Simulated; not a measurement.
Valence configurations of Rg (all share [Rn]). Calculated with a radial shooting solver on a logarithmic mesh with Libxc functionals: scalar-relativistic Kohn-Sham, PBE, spin-polarised, spherical densities, finite nucleus; open shells are filled with parallel spins first (spin-orbit coupling, left out, can overturn this in heavy ions); Fermi nuclear charge, rms radius 6.05 fm (estimated from 0.836 A^(1/3) + 0.57 fm). Energies are relative to 5f14 6d10 7s1; eigenvalues in eV for spin up.

| valence | E (eV) | moment (Bohr magnetons) | e(5f) | e(6d) | e(7p) | e(7s) |
|---|---|---|---|---|---|---|
| 5f14 6d9 7s2 | -1.706 | 1 | -64.840 | -7.613 | - | -9.054 |
| 5f14 6d10 7s1 | 0.000 | 1 | -63.120 | -6.537 | - | -8.609 |
| 5f14 6d9 7s1 7p1 | 5.889 | 3 | -67.267 | -10.067 | -2.390 | -11.303 |
| 5f14 6d10 7p1 | 7.940 | 1 | -65.623 | -8.745 | -2.150 | - |
| 5f14 6d8 7s1 7p2 | 13.119 | 5 | -71.209 | -13.263 | -3.533 | -13.578 |
| 5f13.5 6d10 7s1 7p0.5 | 32.150 | 2 | -68.544 | -8.716 | -1.724 | -10.053 |
| 5f13 6d10 7s2 | 58.418 | 1 | -71.425 | -8.261 | - | -9.019 |
| 5f13 6d10 7s1 7p1 | 66.469 | 3 | -73.970 | -10.842 | -2.350 | -11.384 |
| 5f12 6d10 7s2 7p1 | 132.68 | 3 | -82.851 | -12.996 | -2.391 | -12.011 |
| 5f12 6d10 7s1 7p2 | 141.73 | 5 | -84.959 | -15.098 | -3.525 | -13.891 |

A standard periodic table (an extrapolation for this element) lists [Rn] 5f14 6d10 7s1 as the ground configuration; this level of theory puts 5f14 6d9 7s2 lower, by 1.706 eV. The energies are those of spherical high-spin densities, not of single terms.

Run times: 10 timed runs behind this needed 0.36 to 0.44 s of wall time each (median 0.38 s), on one thread (processor not recorded).
